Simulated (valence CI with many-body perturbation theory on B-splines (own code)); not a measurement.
Es94+: electric-dipole lines

Level of theory: configuration interaction combined with many-body perturbation theory (CI+MBPT): three valence electrons over a frozen Dirac-Fock core [He], a basis of 11 s, 11 p, 9 d, 7 f, 5 g, 2 h, 1 i functions for each j, with the one-electron correlation potential Σ1 (screened to all orders), the two-electron term Σ2, the three-electron term Σ3, Breit, model QED; selected single and double excitations, second order for the rest (own B-spline code, finite nucleus).

The last digits are not significant, and no measured levels were compared; by estimate large intervals hold to a few tenths of a per cent, small ones and those within an open d or f shell to about a per cent.

Lines 151 to 200 of 237 in falling wavelength, among levels below 30509 eV, chosen from the strongest by gf and those to the six lowest levels. Wavelengths and rates use the calculated energies. Electric multipoles are in the length gauge, E1 and E2 with the static RPA response of the core. Weak lines are less certain than strong ones. Lines between different terms over intervals too small for the method are left out, as are lines whose strength nearly cancels. The highest levels of a list are the least certain.

Levels are named by their leading jj configuration (3d3/2^4 stands for four electrons in 3d with j = 3/2), which in mixed levels can hold well under half, so a name can repeat and another be missing. Letters in brackets count levels of one name in rising energy.

```
λ vac (nm)                          Upper                       Lower   A (s⁻¹)  S (a.u.) with core polarisation  S without
   0.06764         (2s 2p3/2 3d5/2) J=5/2          (2s 2p3/2^2) J=5/2  2.42e+15                         2.22e-03   2.22e-03
   0.06757     (2s 2p1/2 3d5/2) J=5/2 [b]  (2s 2p1/2 2p3/2) J=3/2 [a]  3.89e+14                         3.55e-04   3.55e-04
   0.06750         (2s 2p1/2 3d5/2) J=3/2  (2s 2p1/2 2p3/2) J=3/2 [a]  2.16e+14                         1.31e-04   1.31e-04
   0.05706            (2s 2p1/2 3s) J=3/2          (2s 2p1/2^2) J=1/2  2.16e+14                         7.93e-05   7.91e-05
   0.05684            (2s 2p3/2 3s) J=5/2      (2s 2p1/2 2p3/2) J=5/2  1.61e+14                         8.75e-05   8.72e-05
   0.05676            (2s 2p3/2 3s) J=1/2  (2s 2p1/2 2p3/2) J=3/2 [b]  2.72e+14                         4.91e-05   4.89e-05
   0.05674                (2s^2 3s) J=1/2          (2s^2 2p1/2) J=1/2  2.39e+14                         4.31e-05   4.29e-05
   0.05673            (2s 2p3/2 3s) J=5/2  (2s 2p1/2 2p3/2) J=3/2 [a]  1.48e+14                         8.00e-05   7.98e-05
   0.05672        (2s 2p3/2 3s) J=3/2 [a]      (2s 2p1/2 2p3/2) J=5/2  1.73e+14                         6.25e-05   6.23e-05
   0.05672        (2s 2p3/2 3s) J=3/2 [b]  (2s 2p1/2 2p3/2) J=3/2 [b]  1.16e+14                         4.18e-05   4.16e-05
   0.05568      (2p1/2 2p3/2 3p1/2) J=1/2  (2s 2p1/2 2p3/2) J=3/2 [b]  3.01e+14                         5.12e-05   5.12e-05
   0.05565     (2s 2p1/2 3p1/2) J=1/2 [a]          (2s^2 2p1/2) J=1/2  7.83e+14                         1.33e-04   1.33e-04
   0.05565      (2p1/2 2p3/2 3p1/2) J=5/2  (2s 2p1/2 2p3/2) J=3/2 [b]  1.41e+15                         7.18e-04   7.17e-04
   0.05557         (2s 2p1/2 3p1/2) J=3/2          (2s^2 2p1/2) J=1/2  2.00e+15                         6.78e-04   6.78e-04
   0.05551         (2s 2p3/2 3p1/2) J=5/2          (2s^2 2p3/2) J=3/2  1.90e+15                         9.63e-04   9.62e-04
   0.05550     (2s 2p3/2 3p1/2) J=3/2 [a]          (2s^2 2p3/2) J=3/2  7.44e+14                         2.51e-04   2.51e-04
   0.05550          (2p1/2^2 3p1/2) J=1/2          (2s 2p1/2^2) J=1/2  3.08e+15                         5.20e-04   5.20e-04
   0.05542  (2p1/2 2p3/2 3p1/2) J=3/2 [b]  (2s 2p1/2 2p3/2) J=3/2 [b]  7.20e+14                         2.42e-04   2.42e-04
   0.05537  (2p1/2 2p3/2 3p1/2) J=3/2 [a]      (2s 2p1/2 2p3/2) J=5/2  7.23e+14                         2.42e-04   2.42e-04
   0.05536     (2s 2p1/2 3p1/2) J=1/2 [b]          (2s^2 2p1/2) J=1/2  1.17e+15                         1.96e-04   1.96e-04
   0.05535      (2p1/2 2p3/2 3p1/2) J=5/2      (2s 2p1/2 2p3/2) J=5/2  1.38e+15                         6.95e-04   6.94e-04
   0.05528      (2p1/2 2p3/2 3p1/2) J=1/2  (2s 2p1/2 2p3/2) J=3/2 [a]  2.38e+15                         3.97e-04   3.97e-04
   0.05527  (2p1/2 2p3/2 3p1/2) J=3/2 [a]  (2s 2p1/2 2p3/2) J=3/2 [a]  1.38e+15                         4.59e-04   4.59e-04
   0.05525      (2p1/2 2p3/2 3p1/2) J=5/2  (2s 2p1/2 2p3/2) J=3/2 [a]  2.10e+14                         1.05e-04   1.05e-04
   0.05517         (2s 2p3/2 3p1/2) J=1/2          (2s^2 2p3/2) J=3/2  1.91e+15                         3.16e-04   3.16e-04
   0.05517     (2s 2p3/2 3p1/2) J=3/2 [b]          (2s^2 2p3/2) J=3/2  1.17e+15                         3.88e-04   3.88e-04
   0.05513  (2p1/2 2p3/2 3p1/2) J=3/2 [b]      (2s 2p1/2 2p3/2) J=5/2  1.63e+15                         5.40e-04   5.40e-04
   0.05502  (2p1/2 2p3/2 3p1/2) J=3/2 [b]  (2s 2p1/2 2p3/2) J=3/2 [a]  1.89e+14                         6.23e-05   6.22e-05
   0.05334        (2s 2p1/2 4s) J=1/2 [b]  (2s 2p1/2 2p3/2) J=3/2 [b]  1.86e+14                         2.79e-05   2.79e-05
   0.05310            (2s 2p1/2 4s) J=3/2      (2s 2p1/2 2p3/2) J=5/2  3.00e+14                         8.87e-05   8.86e-05
   0.05309        (2s 2p1/2 4s) J=1/2 [a]  (2s 2p1/2 2p3/2) J=3/2 [a]  3.36e+14                         4.96e-05   4.96e-05
   0.05303                (2s^2 4s) J=1/2          (2s^2 2p3/2) J=3/2  3.75e+14                         5.53e-05   5.52e-05
   0.05243     (2s 2p1/2 3d3/2) J=3/2 [a]          (2s 2p1/2^2) J=1/2  8.95e+14                         2.55e-04   2.55e-04
   0.05230     (2s 2p1/2 3d3/2) J=3/2 [b]          (2s 2p1/2^2) J=1/2  6.57e+15                         1.85e-03   1.86e-03
   0.05229         (2s 2p1/2 3d3/2) J=1/2          (2s 2p1/2^2) J=1/2  7.18e+15                         1.01e-03   1.01e-03
   0.05213     (2s 2p3/2 3d3/2) J=5/2 [a]      (2s 2p1/2 2p3/2) J=5/2  2.95e+15                         1.24e-03   1.24e-03
   0.05210         (2s 2p3/2 3d3/2) J=7/2      (2s 2p1/2 2p3/2) J=5/2  5.47e+15                         3.05e-03   3.06e-03
   0.05210     (2s 2p3/2 3d3/2) J=3/2 [a]      (2s 2p1/2 2p3/2) J=5/2  1.08e+15                         3.01e-04   3.01e-04
   0.05209     (2s 2p3/2 3d3/2) J=5/2 [b]  (2s 2p1/2 2p3/2) J=3/2 [b]  4.88e+15                         2.04e-03   2.04e-03
   0.05209     (2s 2p3/2 3d3/2) J=3/2 [b]      (2s 2p1/2 2p3/2) J=1/2  3.08e+15                         8.59e-04   8.60e-04
   0.05208     (2s 2p3/2 3d3/2) J=3/2 [b]  (2s 2p1/2 2p3/2) J=3/2 [b]  2.59e+15                         7.23e-04   7.23e-04
   0.05205             (2s^2 3d3/2) J=3/2          (2s^2 2p1/2) J=1/2  5.66e+15                         1.58e-03   1.58e-03
   0.05204     (2s 2p3/2 3d3/2) J=1/2 [b]      (2s 2p1/2 2p3/2) J=1/2  5.06e+15                         7.04e-04   7.04e-04
   0.05204     (2s 2p3/2 3d3/2) J=1/2 [b]  (2s 2p1/2 2p3/2) J=3/2 [b]  6.44e+14                         8.95e-05   8.96e-05
   0.05203     (2s 2p3/2 3d3/2) J=5/2 [a]  (2s 2p1/2 2p3/2) J=3/2 [a]  2.56e+15                         1.07e-03   1.07e-03
   0.05201     (2s 2p3/2 3d3/2) J=3/2 [a]  (2s 2p1/2 2p3/2) J=3/2 [a]  4.41e+15                         1.22e-03   1.23e-03
   0.05199     (2s 2p3/2 3d3/2) J=1/2 [a]  (2s 2p1/2 2p3/2) J=3/2 [a]  5.43e+15                         7.53e-04   7.54e-04
   0.05188             (2s^2 4f5/2) J=5/2  (2s 2p1/2 2p3/2) J=3/2 [b]  4.24e+14                         1.75e-04   1.75e-04
   0.05167     (2s 2p1/2 4d3/2) J=3/2 [a]  (2s 2p1/2 2p3/2) J=3/2 [b]  1.02e+14                         2.78e-05   2.78e-05
   0.05161  (2p1/2 2p3/2 3p3/2) J=1/2 [a]  (2s 2p1/2 2p3/2) J=3/2 [b]  2.30e+14                         3.12e-05   3.12e-05
```

Run time: the calculation behind this needed 2.3 min on one thread of Arm Neoverse V2. The host was shared, so the time is rough.
